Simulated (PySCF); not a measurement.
Species: TaCp2(NH2)2, C10H14N2Ta (doublet state).
Bonds: Ta1–C2, Ta1–C3, Ta1–C4, Ta1–C5, Ta1–C6, Ta1–C12, Ta1–C13, Ta1–C14, Ta1–C15, Ta1–C16, Ta1–N22, Ta1–N25, C2–C3, C2–C6, C3–C4, C4–C5, C5–C6, C12–C13, C12–C16, C13–C14, C14–C15, C15–C16. Hydrogens: H7 on C2; H8 on C3; H9 on C4; H10 on C5; H11 on C6; H17 on C12; H18 on C13; H19 on C14; H20 on C15; H21 on C16; H23, H24 on N22; H26, H27 on N25.

Computed by this run: PBE0-D3(BJ)/def2-SVP geometry optimisation, gas phase, def2 core potentials past Kr in PySCF; unrestricted, density fitting, grid level 1; the optimiser is geomeTRIC in internal coordinates, started from a GFN1-xTB structure with every atom displaced at random (about 0.03 Å).

Step 6: E = -15106.2831 eV
```
atom  x, y, z in Å  |  force x, y, z in eV/Å
Ta1     0.2676   -0.0214   -0.0050    0.233   0.158   0.003
C2     -1.6958    0.2144    1.4249   -0.084  -0.008  -0.033
C3     -0.7331    1.1631    1.8494    0.025  -0.005   0.015
C4      0.3504    0.4353    2.4278   -0.062  -0.038  -0.055
C5      0.0581   -0.9380    2.3322    0.041   0.012  -0.005
C6     -1.1983   -1.0885    1.6996   -0.030  -0.079  -0.029
H7     -2.6576    0.4474    0.9737   -0.009   0.004   0.015
H8     -0.8349    2.2461    1.7966    0.025   0.001   0.024
H9      1.2780    0.8604    2.8010   -0.004   0.019   0.025
H10     0.7206   -1.7505    2.6219    0.011   0.019   0.015
H11    -1.6999   -2.0302    1.4810    0.002  -0.004   0.011
C12    -1.3856    0.9240   -1.6486   -0.088   0.000   0.029
C13    -1.6499   -0.4634   -1.4840   -0.015   0.011  -0.007
C14    -0.5292   -1.1904   -1.9566   -0.075  -0.033   0.006
C15     0.4219   -0.2409   -2.4326   -0.042   0.023   0.042
C16    -0.1157    1.0523   -2.2454    0.090  -0.040   0.001
H17    -2.0409    1.7432   -1.3548    0.003  -0.002  -0.014
H18    -2.5588   -0.8960   -1.0708    0.000  -0.011   0.002
H19    -0.4372   -2.2747   -1.9955    0.014   0.005  -0.013
H20     1.4093   -0.4744   -2.8213    0.017   0.011  -0.012
H21     0.3973    1.9886   -2.4520    0.005  -0.003  -0.023
N22     1.7689    1.3570    0.0630   -0.019  -0.022   0.028
H23     1.6597    2.3341    0.3152   -0.007   0.003  -0.035
H24     2.6552    1.2199   -0.4142    0.020  -0.024   0.018
N25     1.8528   -1.2977   -0.0425   -0.072   0.001  -0.031
H26     2.7397   -1.0744    0.3996    0.026   0.023  -0.016
H27     1.8047   -2.2913   -0.2422   -0.003  -0.023   0.038
```

Step 7: E = -15106.2873 eV
```
atom  x, y, z in Å  |  force x, y, z in eV/Å
Ta1     0.2727   -0.0145   -0.0052    0.193   0.099  -0.006
C2     -1.6962    0.2101    1.4206   -0.105   0.002  -0.021
C3     -0.7397    1.1619    1.8505    0.041   0.011   0.018
C4      0.3468    0.4376    2.4270   -0.041  -0.046  -0.044
C5      0.0607   -0.9367    2.3274    0.061   0.028   0.014
C6     -1.1930   -1.0917    1.6908   -0.041  -0.073  -0.014
H7     -2.6606    0.4438    0.9745    0.004  -0.015   0.004
H8     -0.8495    2.2444    1.8048    0.032   0.003   0.017
H9      1.2758    0.8626    2.7974   -0.023   0.030   0.036
H10     0.7278   -1.7442    2.6200    0.004   0.007  -0.001
H11    -1.6892   -2.0353    1.4686   -0.004  -0.005   0.011
C12    -1.3880    0.9252   -1.6474   -0.083  -0.007   0.038
C13    -1.6525   -0.4620   -1.4825   -0.004   0.008  -0.024
C14    -0.5313   -1.1890   -1.9535   -0.070  -0.027   0.006
C15     0.4195   -0.2404   -2.4310   -0.020   0.034   0.025
C16    -0.1178    1.0529   -2.2438    0.099  -0.016  -0.010
H17    -2.0408    1.7450   -1.3500   -0.004  -0.003  -0.024
H18    -2.5634   -0.8957   -1.0746    0.011  -0.003   0.021
H19    -0.4359   -2.2731   -1.9870    0.004   0.001  -0.021
H20     1.4061   -0.4723   -2.8237    0.003   0.005   0.004
H21     0.3959    1.9888   -2.4522   -0.003  -0.008  -0.022
N22     1.7792    1.3568    0.0624   -0.002   0.020   0.018
H23     1.6680    2.3381    0.2989   -0.010  -0.016  -0.026
H24     2.6727    1.2167   -0.4015    0.000  -0.042   0.020
N25     1.8500   -1.3002   -0.0389   -0.080   0.028  -0.042
H26     2.7441   -1.0783    0.3893    0.020   0.010  -0.012
H27     1.7861   -2.2963   -0.2205    0.020  -0.025   0.035
```

Task: Estimate the geometry and energy of step 8. (The exact step hangs on the optimiser's Hessian estimate; all steps are aligned on step 7, rigid shifts and turns removed.)

Result: E = -15106.2915 eV, largest force 0.097 eV/Å
```
atom  x, y, z in Å  |  force x, y, z in eV/Å
Ta1     0.2798   -0.0054   -0.0057    0.095   0.019  -0.013
C2     -1.6987    0.2041    1.4166   -0.064   0.008   0.010
C3     -0.7480    1.1600    1.8528    0.011   0.014   0.010
C4      0.3409    0.4401    2.4276   -0.002  -0.044  -0.023
C5      0.0642   -0.9351    2.3220    0.047   0.028   0.027
C6     -1.1875   -1.0964    1.6815   -0.031  -0.029   0.004
H7     -2.6661    0.4369    0.9765    0.013  -0.028  -0.013
H8     -0.8653    2.2421    1.8178    0.029   0.003   0.002
H9      1.2676    0.8680    2.8014   -0.034   0.032   0.035
H10     0.7372   -1.7363    2.6178   -0.004  -0.009  -0.016
H11    -1.6775   -2.0425    1.4566   -0.005  -0.003   0.006
C12    -1.3921    0.9273   -1.6476   -0.030  -0.005   0.035
C13    -1.6562   -0.4594   -1.4812   -0.003   0.003  -0.043
C14    -0.5353   -1.1868   -1.9510   -0.028  -0.007   0.007
C15     0.4165   -0.2389   -2.4285   -0.004   0.019  -0.004
C16    -0.1198    1.0543   -2.2428    0.049   0.013  -0.004
H17    -2.0436    1.7477   -1.3496   -0.011  -0.001  -0.025
H18    -2.5679   -0.8945   -1.0763    0.017   0.007   0.033
H19    -0.4364   -2.2706   -1.9809   -0.007  -0.002  -0.021
H20     1.4024   -0.4689   -2.8252   -0.009  -0.008   0.019
H21     0.3936    1.9893   -2.4564   -0.009  -0.008  -0.014
N22     1.7935    1.3544    0.0614    0.019   0.033  -0.003
H23     1.6849    2.3408    0.2761   -0.014  -0.004  -0.010
H24     2.6941    1.2023   -0.3854   -0.012  -0.046   0.024
N25     1.8470   -1.3009   -0.0369   -0.052   0.035  -0.043
H26     2.7495   -1.0768    0.3731    0.010  -0.004  -0.008
H27     1.7705   -2.3005   -0.1932    0.031  -0.017   0.029
```

The energy changes by -0.0041 eV. The first-order estimate −F·Δx gives -0.0058 eV and the mean of the old and new forces, exact on a quadratic surface, -0.0040 eV. The step makes an angle of 77° with the force vector and moves no atom by more than 0.032 Å.

What follows is the cost of the whole optimisation. Time: 91 min wall, 81 min CPU; peak memory 2.0 GiB. Hardware: Intel Xeon at 2.50 GHz, one thread, no GPU (shared host).
